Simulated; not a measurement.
The numbers below are computed, except where a source is named.
All-electron atom: Ru2+ in [Kr] 4d6.

Level of theory: scalar-relativistic Kohn-Sham, r2SCAN, spin-polarised, spherical densities, finite nucleus; open shells are filled with parallel spins first (spin-orbit coupling, left out, can overturn this in heavy ions); meta-GGA in the generalised Kohn-Sham scheme; Fermi nuclear charge, rms radius 4.4809 fm (a radial shooting solver on a logarithmic mesh with Libxc functionals).

Energy parts (Ry):
| part | energy |
|---|---|
| total | -9061.03058 |
| kinetic | 9370.22402 |
| electron-nucleus | -21796.59333 |
| Hartree | 3632.24246 |
| exchange-correlation | -266.90372 |

Orbitals (lengths in bohr, moments of r in powers of bohr; r(max) is where P^2 peaks; r(90%) holds 90 % of the orbital's charge):
orbital	occ.	eigenvalue (Ry)	r(max)	r(90%)	<r^4>	<r>
1s up	1	-1617.201	0.02172	0.0599	5.921e-06	0.03344
1s down	1	-1617.203	0.02172	0.0599	5.921e-06	0.03344
2s up	1	-234.7591	0.1228	0.225	0.001076	0.1456
2s down	1	-234.6960	0.1228	0.225	0.001076	0.1456
2p up	3	-210.2037	0.09827	0.207	0.0007727	0.1270
2p down	3	-210.1579	0.09826	0.207	0.0007723	0.1270
3s up	1	-42.96283	0.3610	0.592	0.05263	0.4016
3s down	1	-42.94604	0.3611	0.592	0.05259	0.4017
3p up	3	-34.82554	0.3545	0.606	0.05750	0.4023
3p down	3	-34.80215	0.3546	0.606	0.05740	0.4024
3d up	5	-21.77658	0.3017	0.611	0.05976	0.3841
3d down	5	-21.72801	0.3020	0.610	0.05949	0.3841
4s up	1	-7.35047	0.9185	1.49	2.108	1.023
4s down	1	-7.08992	0.9126	1.48	2.065	1.017
4p up	3	-5.09165	0.9857	1.66	3.295	1.126
4p down	3	-4.80937	0.9793	1.66	3.249	1.120
4d up	5	-1.88517	1.191	2.35	13.17	1.503
4d down	1	-1.59397	1.187	2.45	15.89	1.541

The highest occupied level is 4d down at -21.687 eV. The spin density at the nucleus is -4.112 e/bohr^3 (1s 0.017, 2s -1.721, 3s 1.499, 4s -3.907). Spin moment in Bohr magnetons: 4. The electron density at the nucleus is 1.124e+05 e/bohr^3 (large components only).

Timing: the run behind this took 0.16 s (wall time) on one thread (processor not recorded).
